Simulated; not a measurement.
Results of a calculation; reference values are marked as such.
Q: Species: Fr2+. Configuration: [Hg] 6p5 (the NIST ground configuration). Code: a radial shooting solver on a logarithmic mesh with Libxc functionals. Model: Dirac Kohn-Sham, PBEsol, spin-unpolarised, spherical densities, point nucleus; open shells are shared between the two j in proportion to 2j + 1.

Spin-orbit splittings of the eigenvalues, e(l+1/2) - e(l-1/2), with zeta = 2 splitting/(2l+1) and mean radii in bohr:

shell  occ.  splitting (eV)  zeta (eV)  <r> j=l-1/2  <r> j=l+1/2
2p        6            2909       1939      0.05011      0.05967
3p        6           660.0      440.0       0.1506       0.1679
3d       10               ?          ?       0.1453       0.1505
4p        6           167.1      111.4       0.3496       0.3851
4d       10           31.07      12.43       0.3851       0.3961
4f       14           7.620      2.177       0.3945       0.4002
5p        6           35.91      23.94       0.7889       0.8717
5d       10           4.989      1.996        1.015        1.048
5f        0          0.1693    0.04837        2.789        2.884
6p        5           5.086      3.391        1.979        2.216

Estimate the 3d splitting.

A: 137.5 eV (zeta = 55.00 eV).

The run behind this took 0.21 s (wall time) on one thread of Arm Neoverse V2. The host was shared with other jobs, which can slow a run.
